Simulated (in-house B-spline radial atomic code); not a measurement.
Binding energies in No96+

NIST's tabulated ground configuration is [He] 2s2 2p2; each binding energy is the energy of the ion with one electron taken from that subshell, relaxed, less that of the parent. Level of theory: Dirac-Hartree-Fock, average of configuration, Fermi nucleus of rms radius 5.89892 fm; calculated with a B-spline radial code for spherical atoms. Energies include first-order Breit, QED and recoil terms.

```json
{"subshell": "1s", "X-ray name": "K", "binding energy (eV)": "162916", "-ε (eV)": "163878.7", "relaxation (eV)": "16.3"}
{"subshell": "2s", "X-ray name": "L1", "binding energy (eV)": "41068.9", "-ε (eV)": "41212.7", "relaxation (eV)": "1.6"}
{"subshell": "2p", "X-ray name": "L2,3", "binding energy (eV)": "36052.9", "-ε (eV)": "36131.6", "relaxation (eV)": "1.6"}
```

Relaxation = -ε minus the binding energy without Breit, QED and recoil terms.

(1) What does it cost to remove both a 1s and a 2p electron?

(2) What does it cost to remove two 2p electrons?

(3) What does it cost to remove two 1s electrons?

Results:

(1) 199760 eV, which is 793.3 eV more than the two single binding energies together.

(2) 72655 eV, which is 549.2 eV more than the two single binding energies together.

(3) 328550 eV, which is 2714 eV more than the two single binding energies together.

Run times: 7 timed runs behind this took 0.06 to 0.36 s of wall time each (median 0.17 s), on one thread (processor not recorded).
